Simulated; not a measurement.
Born–Oppenheimer molecular dynamics of Cl$_{2}$H$_{3}$NSi (7 atoms, charge 0, multiplicity 1). It starts from a relaxed structure.

Theory: RKS PBE-D4/def2-SVP.

```
ensemble                      : NVE (velocity Verlet)
time step                     : 0.5 fs
steps asked                   : 250
starting velocities drawn for : 200 K
seed                          : 549247
```

Frames 5 fs apart, positions in Å, forces in eV/Å.

Velocities at 60.0 fs (Å/ps):

```
Si -2.01 1.34 -3.32
N -1.27 -3.47 4.01
H 7.56 4.84 7.11
H 5.77 2.09 7.91
H 17.22 -1.71 -5.85
Cl 0.45 -0.59 -0.16
Cl 0.77 0.75 0.95
```

```xyz
7
Properties=species:S:1:pos:R:3:forces:R:3 time_fs=60.0 energy_less_start_eV=0.049 T=125
Si 0.016 -0.022 0.032 -0.43 0.06 0.88
N 0.040 -0.122 1.764 0.01 -0.25 -0.32
H -0.705 -0.514 2.348 -0.02 0.05 -0.29
H 0.654 0.476 2.316 0.12 0.10 -0.04
H 1.417 0.068 -0.458 0.05 -0.14 -0.16
Cl -0.936 1.714 -0.645 0.00 -0.13 -0.11
Cl -1.069 -1.673 -0.648 0.28 0.31 0.05
7
Properties=species:S:1:pos:R:3:forces:R:3 time_fs=65.0 energy_less_start_eV=0.087 T=65
Si 0.006 -0.015 0.020 0.52 -0.19 1.40
N 0.039 -0.137 1.780 0.24 0.01 -0.92
H -0.709 -0.504 2.373 -0.10 0.01 -0.29
H 0.664 0.467 2.319 0.01 0.02 -0.11
H 1.458 0.042 -0.488 -0.73 -0.10 0.15
Cl -0.934 1.711 -0.647 -0.09 0.06 -0.18
Cl -1.065 -1.668 -0.644 0.15 0.18 -0.05
7
Properties=species:S:1:pos:R:3:forces:R:3 time_fs=70.0 energy_less_start_eV=0.064 T=102
Si 0.000 -0.010 0.020 -0.45 -0.41 1.78
N 0.043 -0.153 1.779 0.49 0.20 -1.19
H -0.739 -0.492 2.337 -0.14 0.05 -0.03
H 0.677 0.464 2.301 -0.20 -0.12 -0.02
H 1.368 -0.006 -0.497 0.49 0.03 -0.23
Cl -0.933 1.708 -0.649 -0.15 0.22 -0.20
Cl -1.059 -1.662 -0.639 -0.03 0.04 -0.11
7
Properties=species:S:1:pos:R:3:forces:R:3 time_fs=75.0 energy_less_start_eV=0.025 T=162
Si -0.010 -0.008 0.034 0.15 -0.40 0.68
N 0.051 -0.166 1.760 -0.28 -0.24 -0.52
H -0.787 -0.462 2.280 0.30 0.18 -0.14
H 0.662 0.449 2.290 0.07 0.17 0.25
H 1.355 -0.050 -0.547 0.15 0.12 0.01
Cl -0.932 1.707 -0.653 -0.18 0.26 -0.15
Cl -1.054 -1.656 -0.635 -0.21 -0.10 -0.12
7
Properties=species:S:1:pos:R:3:forces:R:3 time_fs=80.0 energy_less_start_eV=0.059 T=109
Si -0.018 -0.010 0.053 1.08 -0.16 -1.17
N 0.060 -0.181 1.732 0.52 0.35 0.98
H -0.805 -0.407 2.213 -0.32 -0.13 0.25
H 0.639 0.450 2.311 -0.20 -0.23 -0.29
H 1.375 -0.067 -0.594 -0.57 0.17 0.42
Cl -0.933 1.707 -0.658 -0.17 0.21 -0.06
Cl -1.050 -1.651 -0.632 -0.34 -0.21 -0.13
7
Properties=species:S:1:pos:R:3:forces:R:3 time_fs=85.0 energy_less_start_eV=0.097 T=51
Si -0.018 -0.013 0.064 0.00 0.14 -1.51
N 0.071 -0.194 1.720 -0.95 -0.41 1.61
H -0.845 -0.367 2.175 0.44 -0.05 -0.08
H 0.606 0.436 2.303 0.42 0.39 0.23
H 1.301 -0.046 -0.562 0.63 0.09 -0.14
Cl -0.934 1.709 -0.663 -0.15 0.11 0.03
Cl -1.048 -1.647 -0.630 -0.39 -0.28 -0.15
7
Properties=species:S:1:pos:R:3:forces:R:3 time_fs=90.0 energy_less_start_eV=0.065 T=99
Si -0.017 -0.014 0.061 0.45 0.28 -1.16
N 0.074 -0.209 1.735 0.48 0.50 1.09
H -0.840 -0.350 2.152 -0.39 -0.16 0.50
H 0.623 0.464 2.304 -0.27 -0.35 -0.33
H 1.336 -0.003 -0.545 0.20 0.01 0.00
Cl -0.937 1.712 -0.668 -0.13 0.02 0.08
Cl -1.049 -1.644 -0.629 -0.35 -0.30 -0.18
7
Properties=species:S:1:pos:R:3:forces:R:3 time_fs=95.0 energy_less_start_eV=0.052 T=120
Si -0.012 -0.014 0.050 1.11 0.23 -0.16
N 0.077 -0.220 1.766 -0.96 -0.28 -0.37
H -0.854 -0.359 2.207 0.57 0.07 -0.03
H 0.623 0.463 2.276 0.27 0.39 0.39
H 1.414 0.042 -0.527 -0.67 -0.10 0.29
Cl -0.941 1.714 -0.672 -0.08 -0.06 0.09
Cl -1.052 -1.644 -0.629 -0.24 -0.25 -0.21
7
Properties=species:S:1:pos:R:3:forces:R:3 time_fs=100.0 energy_less_start_eV=0.061 T=107
Si 0.001 -0.011 0.037 -0.40 0.03 1.36
N 0.072 -0.230 1.794 0.76 0.84 -0.95
H -0.805 -0.365 2.287 -0.43 -0.09 0.19
H 0.637 0.492 2.289 -0.32 -0.44 -0.23
H 1.376 0.067 -0.457 0.48 -0.09 -0.24
Cl -0.945 1.716 -0.676 0.00 -0.13 0.08
Cl -1.056 -1.645 -0.631 -0.08 -0.13 -0.22
7
Properties=species:S:1:pos:R:3:forces:R:3 time_fs=105.0 energy_less_start_eV=0.090 T=62
Si 0.011 -0.009 0.036 -0.46 -0.12 1.59
N 0.071 -0.231 1.805 -0.56 0.06 -1.01
H -0.787 -0.382 2.369 0.29 -0.01 -0.59
H 0.622 0.473 2.287 0.41 0.33 0.23
H 1.415 0.070 -0.429 0.13 -0.09 -0.16
Cl -0.949 1.718 -0.680 0.10 -0.22 0.10
Cl -1.062 -1.647 -0.634 0.09 0.05 -0.17
7
Properties=species:S:1:pos:R:3:forces:R:3 time_fs=110.0 energy_less_start_eV=0.087 T=67
Si 0.018 -0.007 0.047 0.21 -0.18 0.89
N 0.069 -0.226 1.800 0.85 0.86 -0.82
H -0.759 -0.410 2.359 -0.47 -0.12 -0.04
H 0.652 0.475 2.300 -0.23 -0.40 -0.25
H 1.478 0.052 -0.436 -0.76 -0.07 0.14
Cl -0.953 1.718 -0.682 0.20 -0.31 0.15
Cl -1.066 -1.649 -0.638 0.21 0.21 -0.07
7
Properties=species:S:1:pos:R:3:forces:R:3 time_fs=115.0 energy_less_start_eV=0.037 T=143
Si 0.025 -0.007 0.066 -1.01 -0.21 0.19
N 0.074 -0.212 1.781 -0.45 -0.16 -0.34
H -0.782 -0.450 2.306 0.31 0.15 -0.22
H 0.669 0.431 2.293 0.20 0.23 0.35
H 1.406 0.020 -0.425 0.43 0.03 -0.26
Cl -0.955 1.715 -0.684 0.26 -0.38 0.22
Cl -1.070 -1.649 -0.643 0.27 0.34 0.05
```

Of the whole run (125 fs, mean temperature of the second half 99 K): The conserved energy stayed within 0.075 meV per atom of its start (net change 0.044 meV per atom), so the integration is sound. The temperature averaged 0.50 of the 200 K drawn at the start: a run that starts near a minimum puts about half its kinetic energy into the potential. A run of 0.12 ps of so small a system gives no equilibrium averages.

The run took 7.9 min on 2 threads of Intel(R) Xeon(R) Platinum 8259CL CPU @ 2.50GHz (Skylake/Cascade Lake), on a shared host, peak memory 0.15 GiB.
